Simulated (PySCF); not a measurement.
## Computed structure and properties of Yb(CH3)3

System: Yb(CH3)3 (singlet in the valence; each metal's 4f electrons, 13 of them, lie in its core potential, out of spins and levels); start: displaced along the imaginary mode (C3). Method: PySCF 2.14.0, RKS BP86, Yb lcecp-1-SVP with ECP59, C def2-SVP, H def2-SVP; non-relativistic Hamiltonian with scalar-relativistic core potentials where named; density fitting; no spin-orbit coupling.

Input of the relaxation:

```python
mol = gto.M(atom='''
Yb    -0.00000     0.00000    -0.02206
C      2.35442    -0.01044     0.08393
H      2.81232     0.37695    -0.87466
H      2.77038     0.65673     0.89412
H      2.80810    -1.03097     0.25000
C     -1.16817     2.04421     0.08393
H     -1.73261     2.24706    -0.87466
H     -1.95394     2.07085     0.89412
H     -0.51120     2.94737     0.25000
C     -1.18625    -2.03377     0.08393
H     -1.07971    -2.62402    -0.87466
H     -0.81644    -2.72759     0.89412
H     -2.29689    -1.91640     0.25000''',
    basis={'Yb': 'lcecp-1-SVP', 'C': 'def2-SVP', 'H': 'def2-SVP'},
    ecp={'Yb': 'lcecp-1-SVP'},
    charge=0, spin=0)
mf = dft.RKS(mol, xc='B88,P86')
mf.grids.atom_grid = (50, 194)  # f atoms: unpruned, at least (60, 302)
mf = mf.density_fit()  # fitting sets: Yb AutoAux, C def2-universal-JKFIT, H def2-universal-JKFIT
mf.conv_tol = 1e-08; mf.max_cycle = 55
mf.kernel(dm0)  # dm0: converged density of the start geometry
# quasi-Newton relaxation in Cartesian coordinates to a largest gradient under 0.00045 Eh/bohr, steps kept in the point group
```

Run from Python with OMP_NUM_THREADS=2; the lines above give its settings. Where DIIS fails, smearing, a level shift and second-order steps follow.
It took 4.6 min on 2 threads of Intel(R) Xeon(R) Platinum 8259CL CPU @ 2.50GHz (Skylake/Cascade Lake), with other jobs on the host, from the converged density of the start.

Course of the relaxation:

| step | energy above end (eV) | largest force component within the symmetry (eV/Å) |
| --- | --- | --- |
| 0 | 0.1293 | 0.360 |
| 1 | 0.1085 | 0.076 |
| 2 | 0.1049 | 0.091 |
| 3 | 0.1004 | 0.104 |
| 4 | 0.0946 | 0.111 |
| 5 | 0.0877 | 0.108 |
| 6 | 0.0803 | 0.093 |
| 7 | 0.0649 | 0.285 |
| 13 | 0.0077 | 0.111 |
| 14 | 0.0021 | 0.084 |
| 15 | 0.0003 | 0.046 |
| 16 | 0.0003 | 0.044 |
| 17 | 0.0001 | 0.015 |
| 18 | 0.0000 | 0.014 |
(The steps between are left out.)

Relaxed geometry (C3):

```xyz
13

Yb    0.0000    0.0000   -0.8087
C     2.1743   -0.0042    0.0258
H     2.9553    0.3418   -0.6953
H     2.2469    0.6792    0.9059
H     2.4920   -1.0133    0.3792
C    -1.0835    1.8851    0.0258
H    -1.7736    2.3885   -0.6953
H    -1.7116    1.6063    0.9059
H    -0.3684    2.6648    0.3792
C    -1.0908   -1.8809    0.0258
H    -1.1817   -2.7302   -0.6953
H    -0.5353   -2.2855    0.9059
H    -2.1236   -1.6515    0.3792
```

```csv
contact,Å
Yb1–C2 (CH3),2.329
Yb1–C6 (CH3),2.329
Yb1–C10 (CH3),2.329
```

On the finer grid (75, 302):

```yaml
HOMO: -5.12 eV
LUMO: -2.34 eV
Dipole_about_the_centre_of_mass: 3.78 D
Set_of_Mulliken_populations_of_Yb1_outside_the_core_potential: s 2.62, p 6.28, d 1.24, f 0.02
D3_BJ_dispersion_energy_not_in_the_energies: -0.394 eV
```

```tsv
atom	Mulliken (e)	Löwdin (e)	spin (e)
Yb1	0.85	0.60	0.00
C2	-0.45	-0.36	0.00
H3	0.05	0.05	0.00
H4	0.06	0.06	0.00
H5	0.06	0.05	0.00
C6	-0.45	-0.36	0.00
H7	0.05	0.05	0.00
H8	0.06	0.06	0.00
H9	0.06	0.05	0.00
C10	-0.45	-0.36	0.00
H11	0.05	0.05	0.00
H12	0.06	0.06	0.00
H13	0.06	0.05	0.00
```

The 4f levels lie in the core potential and are missing. Their spin isn't counted.

No frequency check is given for this geometry.

Taking off one CH3 (charge -1, singlet; the rest: singlet) in vacuum, both parts rigid, costs 9.56 eV; the small basis without counterpoise inflates it. Most of it is the attraction of opposite charges; other ways to part are cheaper, and one spin state was tried for the rest.

Rigid scan of CH3 along the line from its metal:

(distance to C2 (Å), energy (eV)): (2.03, 0.590), (2.13, 0.229), (2.23, 0.050), (2.33, 0.000), (2.43, 0.039), (2.53, 0.140), (2.73, 0.445), (3.03, 1.000), (3.43, 1.705), (3.93, 2.408)

One start shape was tried, so this needn't be the lowest isomer.

An lcecp potential fixes the number of 4f electrons, so in runs with it no electron can move into or out of that shell.
